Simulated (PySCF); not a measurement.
C₆H₁₃OP.
Z-matrix (Å and degrees, PBE0-D3(BJ)/def2-SVP geometry), rows numbered from 1:
```
C 
C   1  1.3344
C   2  1.4923  1  124.95
P   3  1.8388  2  110.54  1   117.91
C   4  1.8142  3  104.79  2   -69.41
O   4  1.5002  3  112.54  2    55.59
C   4  1.8271  3  105.36  2   179.79
C   7  1.5221  4  111.90  3   -74.37
H   1  1.0928  2  121.62  3  -178.69
H   1  1.0950  2  121.46  3     1.87
H   2  1.0960  1  119.87  3   177.53
H   3  1.1023  2  112.19  1    -5.55
H   3  1.1039  2  110.36  1  -126.34
H   5  1.1000  4  112.04  3   -57.36
H   5  1.0994  4  108.43  3    63.46
H   5  1.0995  4  108.55  3  -178.68
H   7  1.1033  4  105.37  3   165.58
H   7  1.1033  4  109.46  3    50.96
H   8  1.0999  7  109.95  4   -49.63
H   8  1.1001  7  111.21  4  -169.89
H   8  1.1009  7  111.81  4    70.02
```

The closed-shell ground state was solved at several levels (PySCF, density fitting, gas phase, non-relativistic).

```json
{"level": "wB97X-D/pcSseg-1", "basis functions": "208", "HOMO (eV)": "-9.00", "LUMO (eV)": "1.84", "gap (eV)": "10.84", "dipole (D)": "4.07"}
{"level": "wB97X-D/def2-SVPD", "basis functions": "271", "HOMO (eV)": "-9.04", "LUMO (eV)": "1.72", "gap (eV)": "10.76", "dipole (D)": "4.27"}
```

(1) Estimate the row for PBE0/pcSseg-1, a basis of 208 functions; the other rows only guide the guess.

(2) Over all these levels, which gives the widest orbital gap and which the narrowest?

(3) How far do the dipole and the HOMO energy spread over the levels?

Answers

(1) HOMO -7.14 eV, LUMO 0.03 eV, gap 7.17 eV, dipole 4.01 D.

(2) wB97X-D/pcSseg-1 (range-separated hybrid) has the widest, 10.84 eV, and PBE0/pcSseg-1 (global hybrid, 25 % exact exchange) the narrowest, 7.17 eV. The two share the basis. From the narrowest to the widest the HOMO moves by -1.86 eV and the LUMO by +1.81 eV.

(3) The dipole runs from 4.01 to 4.27 D (mean 4.12 D) and the HOMO from -9.04 to -7.14 eV.

One conformer stands for the species.

Wall-clock times with 21 atoms in the input: wB97X-D/pcSseg-1 NMR shielding, 44 s; PBE0/pcSseg-1 NMR shielding, 44 s; TDDFT wB97X-D/def2-SVPD, 7.8 min. They ran on one thread of Arm Neoverse V2. This isn't a like-for-like benchmark. The hosts were shared with other jobs.
